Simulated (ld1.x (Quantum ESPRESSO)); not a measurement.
# Logarithmic derivatives: actinium, ultrasoft

- Element: Ac (Z = 89)
- Generator: ld1.x (Quantum ESPRESSO) 7.5
- Type: ultrasoft
- Functional: PBE
- Relativity: scalar-relativistic
- Frozen core: [Xe] 4f14 5d10
- Valence charge: 11
- Reference configuration: 6s2 6p6 6d1 7s2 7p0
- Partial waves: 6s (bound): rcut 2.60, rcutus 2.95 bohr; 7s (bound): rcut 2.60, rcutus 2.95 bohr; 6p (bound): rcut 2.55, rcutus 2.80 bohr; 7p (bound, empty): rcut 2.55, rcutus 2.80 bohr; 6d (bound): rcut 2.15, rcutus 2.75 bohr; 6d channel at 0.25 Ry: rcut 2.15, rcutus 2.75 bohr; 5f channel at 0.45 Ry: rcut 3.45, rcutus 3.65 bohr; 5f channel at 2.8 Ry: rcut 3.45, rcutus 3.65 bohr
- Local potential: all-electron potential smoothed inside 3.05 bohr (lloc = -1)
- Core correction: none
- Augmentation charge: PSQ, radius 2.45 bohr

The phase is arctan(r·u′/u) with u = r·R(r), unwrapped; energies in Ry, scanned from -5 to 5 Ry. A pole is an energy at which the radial function vanishes at the test radius. The pseudo phase is shifted by a multiple of π to meet the all-electron one at the reference energy, and phase errors are pseudo minus all-electron; the curves can meet again beyond the range given. Levels narrower than the energy grid can be missing from the lists of poles.

| channel | radius (bohr) | reference energy (Ry) | poles, all-electron | poles, pseudo | unbroken range about the reference energy with phases within 0.05 rad | phase error 1 Ry above the reference energy (rad) |
| --- | --- | --- | --- | --- | --- | --- |
| s | 3.93 | -0.29 | -2.97, 0.83 | -2.97, 0.83 | below 2.5 | +0.000 |
| p | 3.93 | -0.09 | -1.42, 1.86 | -1.42, 1.88 | below 3.4 | +0.001 |
| d | 3.93 | -0.17 | 0.27, 3.56 | 0.27, 3.50 | below 4.8 | -0.000 |
| f | 3.93 | 0.45 | 0.09, 2.33 | 2.38 | 0.4 to 0.6 | +0.264 |

The ghost test of this file was not conclusive. Its overlap operator is not positive definite in a basis up to 400 Ry (lowest eigenvalue p -0.23), so the file is unfit for use: the generalised eigenproblem breaks down once the basis is large enough, and its test numbers describe a broken file.

Phases in the p channel:

```json
{"E (Ry)": "-5.00", "all-electron": "1.451", "pseudo": "1.451"}
{"E (Ry)": "-4.74", "all-electron": "1.447", "pseudo": "1.447"}
{"E (Ry)": "-4.48", "all-electron": "1.443", "pseudo": "1.443"}
{"E (Ry)": "-4.22", "all-electron": "1.438", "pseudo": "1.438"}
{"E (Ry)": "-3.96", "all-electron": "1.433", "pseudo": "1.433"}
{"E (Ry)": "-3.70", "all-electron": "1.428", "pseudo": "1.428"}
{"E (Ry)": "-3.44", "all-electron": "1.421", "pseudo": "1.421"}
{"E (Ry)": "-3.18", "all-electron": "1.414", "pseudo": "1.414"}
{"E (Ry)": "-2.92", "all-electron": "1.405", "pseudo": "1.405"}
{"E (Ry)": "-2.66", "all-electron": "1.393", "pseudo": "1.394"}
{"E (Ry)": "-2.40", "all-electron": "1.379", "pseudo": "1.378"}
{"E (Ry)": "-2.14", "all-electron": "1.358", "pseudo": "1.358"}
{"E (Ry)": "-1.88", "all-electron": "1.319", "pseudo": "1.319"}
{"E (Ry)": "-1.62", "all-electron": "1.138", "pseudo": "1.138"}
{"E (Ry)": "-1.36", "all-electron": "-1.662", "pseudo": "-1.662"}
{"E (Ry)": "-1.10", "all-electron": "-1.770", "pseudo": "-1.770"}
{"E (Ry)": "-0.84", "all-electron": "-1.826", "pseudo": "-1.826"}
{"E (Ry)": "-0.58", "all-electron": "-1.890", "pseudo": "-1.890"}
{"E (Ry)": "-0.32", "all-electron": "-1.990", "pseudo": "-1.990"}
{"E (Ry)": "-0.06", "all-electron": "-2.188", "pseudo": "-2.188"}
{"E (Ry)": "0.20", "all-electron": "-2.723", "pseudo": "-2.723"}
{"E (Ry)": "0.46", "all-electron": "-3.775", "pseudo": "-3.774"}
{"E (Ry)": "0.72", "all-electron": "-4.300", "pseudo": "-4.299"}
{"E (Ry)": "0.98", "all-electron": "-4.495", "pseudo": "-4.495"}
{"E (Ry)": "1.24", "all-electron": "-4.593", "pseudo": "-4.592"}
{"E (Ry)": "1.50", "all-electron": "-4.654", "pseudo": "-4.652"}
{"E (Ry)": "1.76", "all-electron": "-4.698", "pseudo": "-4.696"}
{"E (Ry)": "2.02", "all-electron": "-4.733", "pseudo": "-4.731"}
{"E (Ry)": "2.28", "all-electron": "-4.766", "pseudo": "-4.762"}
{"E (Ry)": "2.54", "all-electron": "-4.799", "pseudo": "-4.793"}
{"E (Ry)": "2.80", "all-electron": "-4.836", "pseudo": "-4.827"}
{"E (Ry)": "3.06", "all-electron": "-4.886", "pseudo": "-4.869"}
{"E (Ry)": "3.32", "all-electron": "-4.960", "pseudo": "-4.927"}
{"E (Ry)": "3.58", "all-electron": "-5.101", "pseudo": "-5.021"}
{"E (Ry)": "3.84", "all-electron": "-5.484", "pseudo": "-5.215"}
{"E (Ry)": "4.10", "all-electron": "-6.647", "pseudo": "-5.776"}
{"E (Ry)": "4.36", "all-electron": "-7.362", "pseudo": "-6.904"}
{"E (Ry)": "4.62", "all-electron": "-7.576", "pseudo": "-7.400"}
{"E (Ry)": "4.88", "all-electron": "-7.672", "pseudo": "-7.576"}
```

The run behind this took 2.3 s (wall time) on one thread (processor not recorded).
